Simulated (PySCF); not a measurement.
## Vertical ionisation of several complexes

Computed with PySCF 2.14.0, BP86, def2-SVP on the ligands and scalar-relativistic core potentials on the metal (def2; Stuttgart 1997 for actinides; CRENBL for Ra), no spin-orbit coupling, vacuum. One electron is taken off at the relaxed geometry; the lower of the one or two spin states computed is given. Charges are Mulliken's.

```
  compound    state  point group  M–first ligand (Å)  ionisation energy (eV)  −ε(HOMO) (eV)  state after  change of charge on M (e)  spin on M after (e)
[Tl(CN)2]+  singlet          D∞h               2.053                   17.39          14.30      doublet                       0.20                 0.02
   [ReH6]+  singlet          C3v               1.617                   18.14          14.29      doublet                       0.41                 0.74
   [BiO2]+  singlet          D∞h               1.921                   18.18          14.51      doublet                       0.46                -0.17
```

(1) What follows for compound [TaF4]+, state singlet, point group Td, M–first ligand (Å) 1.828?

One start shape was tried for each compound. Distances are means of the shortest metal–ligand contacts. Open shells may have lower solutions than those found. Where the spin on M lies well between 0 and 1 the hole is shared, which such functionals overdo.

Results:

(1) ionisation energy (eV): 21.22, −ε(HOMO) (eV): 17.58, state after: doublet, change of charge on M (e): 0.22, spin on M after (e): -0.09.

Cost: 12 timed runs behind this (inputs of 3 to 7 atoms) needed 1.5 to 49 s of wall time each (median 7.7 s), on 2 threads of various Arm Neoverse and Intel Xeon processors. The hosts were shared with other jobs.
